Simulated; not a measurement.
Reaction (ligand exchange at a B–O bond): `NBOCF` + H–F → `NBF` + `OCF`

Program: an electronic-structure code. Geometries: PBE0-D4/def2-TZVP. ΔE: electronic, gas phase. CCSD(T)/CBS adds triple-zeta CCSD(T) − MP2 to the extrapolated MP2 energy (def2 sets, frozen cores). This one scheme is used for every species. Functionals use def2-TZVPP. Each species was taken in one conformer, which may not be the lowest.

`NBOCF`:

Cartesian coordinates in Å:
```
N 1.463 0.731 1.142
B 0.332 0.071 0.673
O 0.134 -0.006 -0.689
C -1.027 -0.542 -1.186
F -1.979 0.442 -1.316
H 1.676 0.810 2.119
H 2.123 1.181 0.531
H -0.447 -0.440 1.429
H -1.442 -1.306 -0.519
H -0.831 -0.940 -2.184
```

H–F:

```xyz
2

F    -0.385   -0.024   -0.251
H     0.385    0.024    0.251
```

`NBF`:

```xyz
6

N     0.315   -0.656   -0.036
B    -0.313    0.580    0.067
F     0.060    1.572   -0.748
H     0.073   -1.433    0.551
H     1.046   -0.844   -0.702
H    -1.180    0.781    0.867
```

`OCF`:

Z-matrix (Å, degrees):
```
C
F 1 1.381
O 1 1.370 2 111.1
H 1 1.091 2 107.8 3 -117.4
H 1 1.096 2 106.3 3 123.2
H 3 0.962 1 109.3 2 70.7
```

| level | ΔE (kJ/mol) |
| --- | --- |
| PBE-D4 | -24.5 |
| ωB97X-V | -25.8 |
| CCSD/def2-TZVPP | -23.0 |
| SCS-MP2/def2-QZVPP | -21.0 |

Question: What does CCSD(T)/CBS give? (Best estimate.)

Answer: Computed: -19.1 kJ/mol. The listed levels differ from it by -5.4, -6.7, -3.9, -1.9 kJ/mol.

Largest T1 diagnostic among the species: 0.012.

In def2-TZVPP, CCSD(T) changes the Hartree–Fock value by +12.5 kJ/mol (the triples alone add +1.6 kJ/mol) and MP2 changes it by +15.1 kJ/mol. The D4 term adds +5.4 kJ/mol with B3LYP and +3.1 kJ/mol with PBE0; it sums over pairs of atoms, weighted by their polarisabilities, and B3LYP, whose exchange is more repulsive, gets the larger term.

B3LYP here is the variant with VWN-RPA as its local correlation; programs differ in this.

CCSD(T)/CBS has its own doubt, a few kJ/mol and more with outer-core shells, so smaller differences from it don't rank the levels.

Wall times of runs on species here (2 to 10 atoms): PBE-D4/def2-TZVPP single point (4 runs), 0.2 to 1.6 s each on 2 to 4 threads; PBE0-D4/def2-TZVPP single point (4 runs), 0.15 to 1.6 s each on 2 to 4 threads; PBE0-D4/def2-TZVP relaxation (4 runs), 0.76 to 19 s each on 2 to 4 threads; CCSD(T)/def2-TZVPP single point (4 runs), 0.25 to 87 s each on 2 to 4 threads; PBE0-D4/def2-TZVP vibrational analysis (3 runs), 1.2 to 24 s each on 2 threads; CCSD(T)/def2-QZVPP single point (2 runs), 0.75 s to 2.8 min each on 2 threads. The processor was Arm Neoverse V2 (where recorded). Some hosts were shared, and the program was a development build.
